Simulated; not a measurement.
Values are calculated unless marked as measured or tabulated.
These are the eigenvalues of the occupied orbitals of an atom or ion with whole-number occupations (eV). Code: a radial shooting solver on a logarithmic mesh with Libxc functionals. Model: non-relativistic Kohn-Sham, PBE, spin-polarised, spherical densities, point nucleus.

orbital  eigenvalue
1s up     -129847.6
1s down   -129847.2
2s up     -23295.39
2s down   -23295.12
2p up     -22640.11
2p down   -22639.75
3s up     -6294.987
3s down   -6294.136
3p up     -5965.297
3p down   -5964.443
3d up     -5348.983
3d down   -5348.281
4s up     -1873.125
4s down   -1872.495
4p up     -1714.170
4p down   -1713.499
4d up     -1415.984
4d down   -1415.262
4f up     -997.6027
4f down   -996.7312
5s up     -607.9355
5s down   -604.8631
5p up     -540.8213
5p down   -537.7360
5d up     -419.9477
5d down   -416.8491
5f up     -268.6410
5f down   -265.5321
6s up     -260.3529

Which element is it, and in what charge state? The configuration may be excited. Open shells, if any, are filled with parallel spins first.

Answer. Z = 104, rutherfordium, charge +14: Rf14+ in [Kr] 4d10 4f14 5s2 5p5 5d10 5f12 6s1. The list shows which subshells hold electrons but not how many an open one holds; the 1s level, -4771.8 hartree, gives Z - s = 97.7 by -(Z - s)^2/2, which with screening narrows Z to a few neighbours, and the depths of the outer levels then fix element, charge and occupations together.

Run time: the run behind this took 0.23 s of wall time on one thread (processor not recorded).
